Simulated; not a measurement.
C4H2F4 can be A, `C=C(F)C(F)=C(F)F`, or B, `FC1=CC(F)C1(F)F`.

Program: an electronic-structure code. Geometries: PBE0-D4/def2-TZVP. ΔE: electronic, gas phase. CBS: MP2 limit from def2 TZ/QZ plus the TZ coupled-cluster correction, frozen cores. DFT in def2-TZVPP. Each species was taken in one conformer, which may not be the lowest.

Problem. Which isomer does CCSD(T)/CBS put lower? Give the gap. (Estimate.)

Solution. Computed: B, by 5.4 kcal/mol.

Problem. Give E(B) − E(A) in kcal/mol with CCSD(T)/def2-TZVPP, LDA (SPW92), CCSD/def2-TZVPP, MP2/def2-TZVPP, CCSD(T)/def2-SVP, ωB97M-V, PBE0-D4. (Estimate.)

Solution. Computed: CCSD(T)/def2-TZVPP -4.7, LDA (SPW92) -3.4, CCSD/def2-TZVPP -5.2, MP2/def2-TZVPP -6.6, CCSD(T)/def2-SVP -2.1, ωB97M-V -5.1, PBE0-D4 -5.0. None reverses the order clearly.

Problem. Does the order hold for the free energy at 298.15 K (harmonic terms from PBE0-D4)? (Best estimate.)

Solution. The program gave: Yes: G(B) − G(A) = -3.6 kcal/mol, for one conformer each.

Largest T1 diagnostic: 0.013.

From BLYP to BHLYP (50 % exact exchange), in def2-TZVPP and without D4, E(B) − E(A) moves by −6.0 kcal/mol. In def2-TZVPP, CCSD(T) changes the Hartree–Fock value by −0.7 kcal/mol (the triples alone add +0.5 kcal/mol) and MP2 changes it by −2.6 kcal/mol.

Wall times of runs on species here (10 atoms): PBE0-D4/def2-TZVPP single point (2 runs), 2.3 to 3.8 s each; wB97M-V/def2-TZVPP single point (2 runs), 8.5 to 14 s each; PBE0-D4/def2-TZVP relaxation (2 runs), 20 to 30 s each; CCSD(T)/def2-TZVPP single point (2 runs), 5.9 to 9.8 min each. They ran on 4 to 8 threads of Arm Neoverse V1 or Arm Neoverse V2. The hosts were shared, and the program was a development build.
